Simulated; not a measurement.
Kinetic energies: the exact non-interacting value of the Kohn-Sham orbitals and orbital-free approximations, in hartree. Species: Mn2+ [Ar] 3d5; Cl2+ [Ne] 3s2 3p3; Ra+ [Rn] 7s1. All-electron calculation, non-relativistic Kohn-Sham, r2SCAN, spin-polarised, spherical densities, point nucleus; meta-GGA in the generalised Kohn-Sham scheme. Program: a radial shooting solver on a logarithmic mesh with Libxc functionals. Every spin shell is full or empty, so the densities are truly spherical. Functionals are evaluated on that one density, not self-consistently.

| functional | Mn2+ | Cl2+ | Ra+ |
|---|---|---|---|
| exact | 1149.26 | 458.293 | 23093.8 |
| Thomas-Fermi | 1073.5 | 425.56 | 22065 |
| TF + vW | 1680.3 | 700.09 | 29984 |
| TF + vW/9 | 1140.9 | 456.06 | 22945 |
| TF + vW/5 | 1194.8 | 480.47 | 23649 |
| LC94 | 1149.5 | 459.26 | 23105 |
| APBEK | 1150.6 | 459.82 | 23110 |
| revAPBEK | 1153.8 | 461.43 | 23140 |
| Thakkar | 1145.2 | 458.19 | 22913 |
| LKT | 1442.9 | 596.50 | 26645 |
| DePristo-Kress | 1148.7 | 458.81 | 23053 |

Run times: 3 timed runs behind this took 0.19 to 0.44 s of wall time each, on one thread (processor not recorded).
